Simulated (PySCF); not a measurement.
A side-by-side comparison of computed properties.

First species: C2H8N2OSi2.
Atom-mapped SMILES: `[CH3:1][O:2][SiH2:3][NH:4][SiH2:5][C:6]#[N:7]` (hydrogens: H8, H9, H10 on C1; H11, H12 on Si3; H13 on N4; H14, H15 on Si5)

Second species: C4H7F3N2.
InChI=1S/C4H7F3N2/c1-2-8-9-3-4(5,6)7/h3,8H,2H2,1H3/b9-3-

Levels: B3LYP/def2-SVPD for dipole moment, HOMO energy, LUMO energy, HOMO–LUMO gap, static isotropic polarisability and electronic spatial extent ⟨r²⟩ about the centre of nuclear charge; TDDFT B3LYP/def2-SVPD for lowest singlet excitation; TDA B3LYP/def2-SVPD for lowest triplet excitation (Tamm–Dancoff); GFN2-xTB for rotational constant A and rotational constant C. Geometries: GFN2-xTB. Each species is one conformer at its optimised geometry, gas phase, non-relativistic unless stated; the electronic structure was computed with PySCF and density fitting.

Dipoles, sizes and rotational constants follow the conformer. The torsions of the flexible species, by atom-mapped SMILES:
- `[CH3:1][O:2][SiH2:3][NH:4][SiH2:5][C:6]#[N:7]`: C1–O2–Si3–N4 180°, O2–Si3–N4–Si5 -179°, Si3–N4–Si5–C6 180°
- `[CH3:1][CH2:2][NH:3]/[N:4]=[CH:5]\[C:6]([F:7])([F:8])[F:9]`: C1–C2–N3–N4 -103°, C2–N3–N4–C5 172°, N4–C5–C6–F7 61°

Which of the two has the higher ⟨r²⟩, and by how much?

The first: 1798 bohr² against 1492 bohr², a difference of 306 bohr².

Which of the two has the higher T1 energy, and by how much?

The first: 5.35 eV against 3.48 eV, a difference of 1.87 eV.

Which of the two has the higher static isotropic polarisability, and by how much?

The first: 88.8 au against 73.8 au, a difference of 15.0 au.

Which has the higher LUMO energy?

The second: -0.92 eV against -1.02 eV, a difference of 0.10 eV.

Which has the higher dipole moment?

The first: 4.68 D against 2.79 D, a difference of 1.89 D.

Which of the two has the higher rotational constant A, and by how much?

The first: 5.437 GHz against 3.663 GHz, a difference of 1.774 GHz.

Which has the higher HOMO–LUMO gap?

The first: 6.66 eV against 5.76 eV, a difference of 0.90 eV.

Which of the two has the higher HOMO energy, and by how much?

The second: -6.68 eV against -7.68 eV, a difference of 1.00 eV.

On the first: In atomic units the dipole is 1.84 e·bohr (1 au = 2.5417 D). S1 lies 1.06 eV below the HOMO–LUMO gap; its leading configuration is HOMO→LUMO, weight 0.98.

On the second: The polarisability is 10.94 Å³ as a volume (1 au = 0.148185 Å³), or 1.03 au for each of the 72 electrons.

Timing: of two timed runs behind this (TDDFT B3LYP/def2-SVPD; inputs of 15 to 16 atoms), the shorter took 33 s of wall time and the longer 1.8 min, on one thread of Arm Neoverse N1 (where recorded). Some hosts were shared with other jobs, which can slow a run.
